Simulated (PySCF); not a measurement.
NMR parameters of (Me)3Hf-S-SiH3

(Me)3Hf-S-SiH3, C3H12HfSSi, point group C1.

Geometry:
```
atom   x (Å)   y (Å)   z (Å)
 Hf1   0.179   0.066   0.477
  C2   1.245  -1.536  -0.601
  C3   1.391   0.520   2.259
  C4   0.209   1.890  -0.766
  S5  -2.090  -0.610   1.195
 Si6  -2.651  -0.808  -0.849
  H7   1.373  -1.306  -1.674
  H8   2.255  -1.659  -0.165
  H9   0.736  -2.514  -0.530
 H10   2.336   1.032   2.004
 H11   1.655  -0.397   2.818
 H12   0.839   1.180   2.955
 H13  -0.736   2.460  -0.711
 H14   0.401   1.671  -1.832
 H15   1.017   2.559  -0.412
 H16  -3.717   0.160  -1.238
 H17  -1.425  -0.492  -1.671
 H18  -3.075  -2.198  -1.182
```

GIAO calculations in PySCF 2.14.0 with density-fitted response routines on the PBE0-D3(BJ)/def2-SVP structure: isolated species, scalar relativity only through the core potential, equivalent atoms averaged; basis pcSseg-1 (def2-TZVP on Hf).

Q: Give the isotropic shieldings (ppm) with PBE0, wB97X-D.

A: 
```
                           atoms                        environment   PBE0  wB97X-D
                              S5            sulfur bonded to Hf, Si    521      537
                             Si6           silicon bonded to S, 3 H  424.1    423.5
                        C2/C3/C4           carbon bonded to Hf, 3 H  144.3    146.3
                     H16/H17/H18  hydrogen on a silicon bonded to S  26.36    26.59
H7/H8/H9/H10/H11/H12/H13/H14/H15  hydrogen on a carbon bonded to Hf  30.34    30.52
              HOMO–LUMO gap (eV)                                  –   6.34     9.95
```

Q: And the chemical shifts, against references computed in the same way?

A: 
```tsv
atoms	nucleus, reference	PBE0	wB97X-D
S5	³³S, CS2	-26	-43
Si6	²⁹Si, TMS	-72.1	-70.5
C2/C3/C4	¹³C, TMS	40.1	38.3
H16/H17/H18	¹H, TMS	4.91	4.79
H7/H8/H9/H10/H11/H12/H13/H14/H15	¹H, TMS	0.92	0.86
```

Q: Which part of the shielding of S5 depends on the functional?

A: Diamagnetic: PBE0 1062, wB97X-D 1063 ppm; paramagnetic: PBE0 -541, wB97X-D -526 ppm. The diamagnetic part, set mainly by inner electrons, hardly moves; the paramagnetic part goes with low-lying magnetically allowed excitations and carries the spread.

Hf is described by an effective core potential, so it has no shielding of its own here; spin–orbit effects on the atoms bonded to it, which can be large, are absent, and the values of these neighbours are rough.

Wall-clock times with 18 atoms in the input: wB97X-D/pcSseg-1 Hf:def2-TZVP NMR shielding, 59 s; PBE0/pcSseg-1 Hf:def2-TZVP NMR shielding, 66 s. They ran on one thread of Intel Xeon Platinum 8259CL. The times give a sense of scale, and aren't a controlled comparison. The hosts were shared with other jobs, which can slow a run.
